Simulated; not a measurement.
Ideal-gas functions of ClH5N2Si, SMILES `N[SiH](N)Cl` at 298.15 K and 1 bar, from a frequency run at PBE0-D4/def2-TZVP.

Molar mass 96.59 g/mol, point group C1 (symmetry number 1), electronic degeneracy 1, moments of inertia 78.093, 154.857, 209.649 u Å². Harmonic wavenumbers (cm⁻¹, unscaled): 209, 218, 267, 307, 334, 399, 440, 514, 749, 780, 836, 891, 906, 965, 1570, 1576, 2231, 3604, 3619, 3702, 3721.

Use S(trans) = R[1.5 ln M + 2.5 ln T − 1.1517]; rotational temperatures θ = 24.2544 K / I; S(rot) = R[ln(√π/σ · √(T³/θAθBθC)) + 1.5]; for each mode x = 1.438777 ν̃/T, S = R[x/(eˣ − 1) − ln(1 − e⁻ˣ)] and H = RT x/(eˣ − 1); 1 cm⁻¹ = 0.0119627 kJ/mol; R = 8.31446 J/(mol·K).

Question: By hand: the entropy, in J/(mol·K).

Answer: Translation 165.9. Rotation: θ = 0.3106, 0.1566, 0.1157 K, giving 109.8. Vibration, mode by mode: 8.59, 8.27, 6.76, 5.77, 5.19, 4.04, 3.46, 2.61, 1.06, 0.94, 0.75, 0.61, 0.57, 0.45, 0.04, 0.04, 0.00, 0.00, 0.00, 0.00, 0.00, in all 49.1. Electronic 0.0. Sum 324.8 J/(mol·K).

Question: By hand: H − E and G − E in kJ/mol, counted from the electronic energy.

Answer: Zero-point energy ½ × 27838 × 0.0119627 = 166.5; thermal vibration 9.3; translation, rotation and pV give 4 RT = 9.9. H − E = 185.7 kJ/mol, and G − E = 185.7 − 298.15 × 324.8/1000 = 88.9 kJ/mol.

Vibration gives 15 % of the entropy. The sum counts one conformer and one mirror image; others add a mixing term.

Wall times of runs on this molecule (9 atoms): PBE0-D4/def2-TZVP relaxation, 35 s; PBE0-D4/def2-TZVP vibrational analysis, 2.4 min. They ran on 2 threads (processor not recorded). The program was a development build.
